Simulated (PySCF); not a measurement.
**Orbital energies and ionisation energy**

C5H7F2NOSi.
Geometry (PBE0-D3(BJ)/def2-SVP, Å), atoms numbered from 1 in this order:
```
atom  x, y, z in Å
N1     3.952    0.212   -0.569
C2     2.871    0.248   -0.149
Si3    1.125    0.283    0.481
C4     0.348   -1.422    0.294
C5    -1.170   -1.305    0.310
F6    -1.552   -0.926    1.578
O7    -1.681   -0.420   -0.618
C8    -1.435    0.953   -0.398
C9     0.025    1.330   -0.655
F10    0.176    2.684   -0.447
H11    1.156    0.812    1.868
H12    0.659   -1.841   -0.677
H13    0.677   -2.120    1.077
H14   -1.653   -2.270    0.092
H15   -1.724    1.246    0.626
H16   -2.084    1.501   -1.096
H17    0.269    1.101   -1.708
```

Level: B3LYP/def2-SVPD (PySCF). Frontier orbitals with their largest atomic shares (Löwdin; up to four atoms above 4 %):

```csv
orbital,ε (eV),main atoms
HOMO−3,-9.84,"N1 26 %, C2 20 %, O7 18 %, Si3 6 %"
HOMO−2,-9.52,"N1 17 %, C2 14 %, O7 12 %, C4 10 %"
HOMO−1,-8.79,"C9 16 %, O7 15 %, F10 12 %, Si3 11 %"
HOMO,-8.39,?
LUMO,-1.17,"N1 27 %, C2 27 %, Si3 22 %, C9 6 %"
LUMO+1,-0.85,"N1 31 %, C2 29 %, Si3 20 %, H11 7 %"
LUMO+2,-0.14,"C5 12 %, C4 11 %, O7 9 %, Si3 9 %"
```

What vertical ionisation energy does ΔSCF give, and how far is −ε(HOMO) from it?

ΔSCF: 10.42 eV (1006 kJ/mol; threshold wavelength 119 nm); ⟨S²⟩ of the doublet left behind is 0.754, against 0.75 for a pure doublet. −ε(HOMO) is 8.39 eV, 2.03 eV below it. In exact Kohn–Sham theory the two would be equal; B3LYP (global hybrid, 20 % exact exchange) falls short of its own ΔSCF value by 19 %. Holes in the HOMO−1 and HOMO−2 were tried too where these lie within 1.2 eV of the HOMO; the lowest converged state counts.

On which atoms does the HOMO lie?

O7 (cyclic ether oxygen) 32 %, C9 (sp3 C–F carbon) 16 %, F10 (alkyl fluorine) 11 %, C8 (sp3 carbon bound to oxygen) 10 %, so no atom holds as much as 40 %. The HOMO−1 lies 0.40 eV lower.

How many of the 10 lowest singlet excitations (vertical TDDFT, same level) lie below the ionisation energy?

All 10; they run from 6.36 to 7.75 eV.

Shift the occupied levels rigidly so that −ε(HOMO) equals the ΔSCF value. What binding energies result?

The shift is +2.03 eV: HOMO 10.42, HOMO−1 10.82, HOMO−2 11.55, HOMO−3 11.87 eV. A rigid shift is only a rough guide to the deeper ionisations.

What kinetic energy would electrons from this vertical process carry with He II light (40.814 eV)?

40.81 − 10.42 = 30.39 eV.

Geometry: PBE0-D3(BJ)/def2-SVP, one conformer, isolated molecule.

Run time: the TDDFT B3LYP/def2-SVPD run behind this (17 atoms in its input) took 4.6 min of wall time on one thread of Intel Xeon 6975P-C, with a peak memory of 1.2 GiB. The host was shared, so the time is rough.
